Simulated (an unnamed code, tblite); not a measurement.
Series CuX(CNMe): gap (eV) at several levels, gas phase, relaxed structures; the unnamed code, xTB through tblite. Names give formal oxidation states. A dash marks a value that wasn't run or was left out as unsound. The structures are stationary points that may keep the symmetry of their start.

```tsv
species	state	geometry	GFN1-xTB	GFN2-xTB	PBE-D4/def2-SVP	r2SCAN-D4/def2-TZVP	B3LYP-D4/6-31G	LC-ωPBE/def2-TZVP
Cu(CNMe)F (C2H3CuFN)	singlet	PBE-D4/def2-SVP	2.35	2.26	3.59	4.03	5.22	11.15
Cu(CNMe)H (C2H4CuN)	singlet	PBE0-D4/def2-SVP	2.45	1.43	3.12	3.41	4.50	10.04
Cu(CNMe)Cl (C2H3ClCuN)	singlet	r2SCAN-D4/def2-SVP	2.78	2.38	3.44	4.01	5.23	10.69
Cu(CNMe)(SH) (C2H4CuNS)	singlet	r2SCAN-D4/def2-SVP	2.17	1.51	2.46	2.94	–	9.29
Cu(CNMe)(OH) (C2H4CuNO)	singlet	PBE0-D4/def2-SVP	2.34	2.21	2.75	3.41	4.61	–
Cu(CNMe)(NH2) (C2H5CuN2)	singlet	r2SCAN-D4/def2-SVP	1.77	1.71	2.10	2.64	3.81	9.16
```

Over the 4 species that have every level, the mean is 2.34 at GFN1-xTB, 1.95 at GFN2-xTB, 3.06 at PBE-D4/def2-SVP, 3.52 at r2SCAN-D4/def2-TZVP, 4.69 at B3LYP-D4/6-31G, 10.26 at LC-ωPBE/def2-TZVP. Orbital gaps grow with the share of exact exchange and aren't one observable across functionals.

Hardware: 89 runs behind this (inputs of 8 to 10 atoms), on 1 to 4 threads of AMD EPYC 7R43 or Arm Neoverse V1. The unnamed code was a development build.
